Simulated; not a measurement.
Values are calculated unless marked as measured or tabulated.
Excited configurations of Pu III: one electron is placed in a higher orbital outside [Rn] 5f5. The ground configuration is [Rn] 5f6. Code: a radial shooting solver on a logarithmic mesh with Libxc functionals. Model: scalar-relativistic Kohn-Sham, LDA (Slater exchange, Perdew-Wang correlation), spin-polarised, spherical densities, point nucleus; open shells are filled with parallel spins first (spin-orbit coupling, left out, can overturn this in heavy ions). Excitation = E - E(ground); binding = E(ion) - E, where the ion is the core of charge +3; n* = 3/sqrt(2 binding) in atomic units, and the quantum defect is n - n*.

outer orbital,excitation (eV),binding (eV),n*,quantum defect
6d,3.710,19.244,2.522,3.478
6f,14.998,7.956,3.923,2.077
7s,2.938,20.017,2.473,4.527
7p,8.478,14.476,2.908,4.092
7d,13.744,9.211,3.646,3.354
7f,17.721,5.234,4.837,2.163

The Delta-SCF ionisation energy is 22.955 eV (NIST Atomic Spectra Database: 21.1 eV, semi-empirical). Self-interaction in the functional shifts the binding energies and quantum defects, so they are the method's values and not measured ones. Open shells are spherical and high-spin; term and fine-structure splittings are not resolved. Spin-orbit splitting is averaged out at the scalar-relativistic level.

Timing: 8 timed runs behind this needed 0.38 to 0.42 s of wall time each (median 0.4 s), on one thread (processor not recorded).
